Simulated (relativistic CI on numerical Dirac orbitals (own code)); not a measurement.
Radial Dirac CI calculation of Os12+.

Command:

```sh
python run_levels.py task.json out
```

Input:

```
atom Os  Z=76  charge=12  electrons=64
nucleus A=192  rms_radius_fm=5412.6000
hamiltonian dirac-coulomb  breit=on  qed=on  c_scale=1
orbitals kli  potential=per-configuration
slater_scale 1
correlation none
mixing on
grid step=0.0125 r_max=15.5
scf mixing=0.4 start=green max_iterations=72 tolerance=2e-08 node_fill=0.05
configurations
  [Kr] 4d10 4f14 5s2 5p2
  [Kr] 4d10 4f12 5s2 5p4
  [Kr] 4d10 4f13 5s2 5p3
end
```

Output:

```
SCF 1: [Kr] 4d10 4f14 5s2 5p2
 iter      energy (Ha)   residual   last orbital (Ha)
    1     -8640.730033   3.32e+00    -10.52495
    2     -8667.786789   1.59e+00     -8.65284
    3     -8674.240790   2.53e-01     -7.28085
    4     -8674.654900   2.49e-01     -7.27568
    5     -8674.780352   9.81e-02     -7.12500
    6     -8674.844591   1.82e-03     -7.16332
    7     -8674.846233   3.15e-03     -7.16495
    8     -8674.845378   1.80e-05     -7.16375
    9     -8674.845370   9.83e-06     -7.16375
   10     -8674.845373   2.43e-06     -7.16376
   11     -8674.845372   8.65e-08     -7.16376
   12     -8674.845372   1.20e-08     -7.16376
SCF 2: [Kr] 4d10 4f12 5s2 5p4
 iter      energy (Ha)   residual   last orbital (Ha)
    1     -8631.950881   2.88e+00    -10.52495
    2     -8651.689119   1.39e+00     -8.84784
    3     -8656.949492   2.11e-01     -7.58431
    4     -8657.245415   1.53e-01     -7.59671
    5     -8657.257236   8.17e-02     -7.47916
    6     -8657.300076   1.21e-03     -7.52243
    7     -8657.300393   2.01e-03     -7.52262
    8     -8657.299911   3.38e-05     -7.52162
    9     -8657.299900   1.26e-06     -7.52163
   10     -8657.299900   9.65e-08     -7.52163
   11     -8657.299900   4.07e-09     -7.52163
SCF 3: [Kr] 4d10 4f13 5s2 5p3
 iter      energy (Ha)   residual   last orbital (Ha)
    1     -8636.898298   3.10e+00    -10.52495
    2     -8660.093174   1.49e+00     -8.74977
    3     -8665.948688   2.31e-01     -7.43096
    4     -8666.304835   1.96e-01     -7.43457
    5     -8666.354949   9.08e-02     -7.30125
    6     -8666.409095   1.10e-03     -7.34338
    7     -8666.409666   2.62e-03     -7.34382
    8     -8666.409007   3.25e-05     -7.34267
    9     -8666.408996   7.72e-07     -7.34268
   10     -8666.408996   1.00e-06     -7.34268
   11     -8666.408996   7.26e-09     -7.34268
orbital energies (Ha): 4p3/2 -16.0938  4d3/2 -19.7459  4d5/2 -19.6051  5s -6.0028  4f5/2 -15.4518  4f7/2 -15.2594  5p1/2 -7.1750  5p3/2 -7.1638
configuration averages (Ha): Dirac-Coulomb, Breit, QED
  4f14 5p2                     -8674.845372    2.542784    0.268881
  4f12 5p4                     -8657.299900    2.526394    0.270563
  4f13 5p3                     -8666.408996    2.534762    0.269704
levels: no., configuration, term, J, E (cm-1), weight
   1 4f14 5p2               3P   0                0.0  1.00
   2 4f14 5p2               3P   1              856.3  1.00
   3 4f14 5p2               3P   2             2309.1  1.00
   4 4f14 5p2               1D   2            20623.9  1.00
   5 4f14 5p2               1S   0            49080.9  1.00
   6 4f13 5p3               5F   5          1812322.3  1.00
   7 4f13 5p3               5F   4          1814170.9  0.70
   8 4f13 5p3               3F   3          1815841.0  0.58
   9 4f13 5p3               3F   2          1817277.5  0.82
  10 4f13 5p3               3G   5          1837567.8  0.95
  11 4f13 5p3               1D   2          1838118.8  0.46
  12 4f13 5p3               3D   3          1838957.2  0.88
  13 4f13 5p3               3F   4          1841230.0  0.50
  14 4f13 5p3               3F   4          1842454.9  0.40
lowest total energy -8672.084275 Ha
end: converged
```

Against the reference input this run has: nuclear radius 5412.6 fm. The reference run ends at -17195.771542 Ha with Breit and QED terms. The iteration limit was 72 against 150. With a changed speed of light or nuclear radius the levels are not those of the real ion, and the QED model is not rescaled. This setting is bad on purpose; its numbers may not be properties of the ion.

Levels that differ in their count of f electrons can be misplaced by tens of thousands of cm⁻¹.

Run time about 0.25 s of CPU on one thread of Neoverse-V2 (shared host).
